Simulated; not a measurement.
`COc1cccc(C(=O)O)c1` + CH₃SH → `O=C(O)CS` + `COc1ccccc1`  (formal exchange of groups at a C–C bond)

Program: an electronic-structure code. Geometries: PBE0-D4/def2-TZVP. ΔE: electronic, gas phase. CCSD(T)/CBS adds triple-zeta CCSD(T) − MP2 to the extrapolated MP2 energy (def2 sets, frozen cores). This one scheme is used for every species. Functionals use def2-TZVPP. Each species was taken in one conformer, which may not be the lowest.

| level | ΔE (kJ/mol) | difference from CCSD(T)/CBS |
| --- | --- | --- |
| revPBE-D4 | 22.3 | 2.7 |
| B97M-V | 26.6 | 7.0 |
| ωB97M-V | 19.3 | -0.3 |
| PBE-QIDH | 21.8 | 2.2 |
| PBE | 21.5 | 1.9 |
| revPBE | 19.5 | -0.1 |
| r2SCAN | 23.6 | 4.0 |
| r2SCANh | 23.0 | 3.4 |
| r2SCAN0 | 22.1 | 2.5 |
| RPA@PBE/def2-TZVPP | 20.3 | 0.7 |
| MP2/def2-SVP | 26.4 | 6.8 |
| CCSD(T)/def2-SVP | 22.9 | 3.3 |
| HF/def2-TZVPP | 14.8 | -4.8 |
| SCS-MP2/def2-QZVPP | 20.8 | 1.2 |
| HF/CBS(def2) | 14.6 | -5.0 |
| CCSD/CBS(def2) | 17.4 | -2.2 |
| CCSD(T)/CBS | 19.6 | 0 |

Largest T1 diagnostic among the species: 0.014.

In def2-TZVPP, CCSD(T) changes the Hartree–Fock value by +6.0 kJ/mol (the triples alone add +2.1 kJ/mol) and MP2 changes it by +9.3 kJ/mol. Leaving LDA and LC-ωPBE aside and taking each functional with its dispersion term where it has one, the values spread over 7.4 kJ/mol, from ωB97M-V to B97M-V. LDA lies +4.3 kJ/mol from PBE without D4. At CCSD(T), def2-SVP lies +3.3 kJ/mol from the extrapolated value and def2-TZVPP +1.2 kJ/mol.

CCSD(T)/CBS has its own doubt, a few kJ/mol and more with outer-core shells, so smaller differences from it don't rank the levels.

Wall times of runs on species here (6 to 19 atoms): revPBE-D4/def2-TZVPP single point (4 runs), 0.3 to 9 s each on 2 to 4 threads, plus one NVIDIA H100 GPU for 2 of the runs; PBE0-D4/def2-TZVP vibrational analysis (3 runs), 7.5 s to 4.5 min each on 2 to 4 threads, plus one NVIDIA H100 GPU for one of the runs. They ran on various AMD EPYC, Arm Neoverse and Intel Xeon processors. The hosts and some GPUs were shared with other jobs. The program was a development build.
